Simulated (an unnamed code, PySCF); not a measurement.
Al2(mu-OH)2(H)4 (Al2H6O2), SMILES [OH][AlH2].[OH][AlH2] (of the two monomers; the molecule is their bridged dimer), neutral, multiplicity 1.

The structure is a stationary point at TPSSh-D3(BJ)/def2-SVP. A frequency run showed that this geometry is not a minimum. The isomer is the one that the SMILES or the coordinates give; other isomers of the formula were not compared.

Vertical ionisation energy (IE) and electron affinity (EA) in eV. Rows of orbital energies are one-electron estimates. Where ΔSCF, EOM or ADC give a negative EA the extra electron is unbound and the value depends on the basis.

```tsv
level	IE	EA
−ε(HOMO), −ε(LUMO), CAM-B3LYP/def2-TZVP (PySCF)	9.11	-0.24
−ε(HOMO), −ε(LUMO), PBE/def2-TZVP (PySCF)	6.40	1.38
ΔSCF, PBE0/def2-SVPD (unnamed code), final states of multiplicity 2 and 2	9.59	-0.53
ΔSCF, PBE/def2-SVPD (unnamed code), final states of multiplicity 2 and 2	9.03	-0.32
```

### Question
What vertical singlet–triplet gap does ΔSCF give with PBE0/def2-SVPD (unnamed code) and with PBE/def2-SVPD (unnamed code)? (Estimate from the structure and the level; the computed values follow.)

### Answer
5.71 and 4.93 eV (triplet above singlet where positive).
